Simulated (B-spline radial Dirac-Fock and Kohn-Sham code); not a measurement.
## The M4-N45N45 Auger spectrum of Lr³⁺

System: the Lr³⁺ ion, configuration 1s2 2s2 2p6 3s2 3p6 3d10 4s2 4p6 4d10 4f14 5s2 5p6 5d10 5f14 6s2 6p6.

These are calculated numbers from a B-spline atomic structure program; the model is Dirac-Fock (average of configuration) total-energy differences with a finite nucleus, the Breit interaction including its frequency dependence, and self-energy and vacuum-polarisation corrections. The two-hole levels come from diagonalising the Coulomb interaction among the jj configurations; intensities are independent-particle Coulomb rates. Kinetic energies are from the vacuum level. Correlation and solid-state effects are left out.

```
kinetic energy (eV)  J  leading jj holes (weight)  leading LS term (weight)  intensity (%)
             2702.2  0                N4N4 (1.00)                ³P0 (0.54)            8.5
             2716.0  2                N4N4 (1.00)                ³F2 (0.63)           25.8
             2788.4  4                N4N5 (1.00)                ¹G4 (0.84)           28.6
             2789.3  1                N4N5 (1.00)                ³P1 (1.00)            8.9
             2791.6  2                N4N5 (1.00)                ³P2 (0.51)           13.3
             2797.2  3                N4N5 (1.00)                ³F3 (1.00)           14.3
             2857.1  0                N5N5 (1.00)                ¹S0 (0.54)            0.1
             2868.9  2                N5N5 (1.00)                ¹D2 (0.48)            0.4
             2873.8  4                N5N5 (1.00)                ³F4 (0.84)            0.2
```

The strongest line, by its leading LS label ¹G4, lies at 2788.4 eV. The mean weight of the leading component is 1.00 in jj and 0.71 in LS coupling, so jj labels describe these levels better.
